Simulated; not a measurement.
All-electron atom: Lr67+ in [Kr]. Method: scalar-relativistic Kohn-Sham, LDA (Slater exchange, VWN5 correlation), spin-polarised, spherical densities, finite nucleus; Fermi nuclear charge, rms radius 5.95 fm (estimated from 0.836 A^(1/3) + 0.57 fm); computed with a radial shooting solver on a logarithmic mesh with Libxc functionals.

Radial electron density D(r) = 4 pi r^2 rho(r):

| r (bohr) | D(r) (e/bohr) |
|---|---|
| 0.0006953 | 26.83 |
| 0.0008839 | 35.60 |
| 0.001115 | 46.24 |
| 0.001417 | 59.72 |
| 0.001787 | 75.15 |
| 0.002272 | 93.21 |
| 0.002865 | 111.7 |
| 0.003642 | 130.2 |
| 0.004593 | 145.0 |
| 0.005839 | 154.0 |
| 0.007364 | 154.8 |
| 0.009362 | 147.7 |
| 0.01181 | 138.0 |
| 0.01501 | 134.5 |
| 0.01893 | 146.4 |
| 0.02406 | 174.4 |
| 0.03035 | 201.1 |
| 0.03858 | 203.6 |
| 0.04865 | 176.8 |
| 0.06185 | 151.5 |
| 0.07799 | 163.3 |
| 0.09915 | 187.4 |
| 0.125 | 161.9 |
| 0.159 | 95.75 |
| 0.2005 | 60.62 |
| 0.2548 | 51.12 |
| 0.3214 | 28.98 |
| 0.4086 | 7.132 |
| 0.5152 | 0.7018 |
| 0.655 | 0.01914 |
| 0.826 | 0.0001412 |

D(r) has 3 maxima, at r = 0.00669, 0.0348, 0.102 bohr, and minima at 0.0143, 0.0649 bohr, inside which lie 1.81, 10.66 electrons.

Run time: the run behind this took 0.24 s on one thread (processor not recorded).
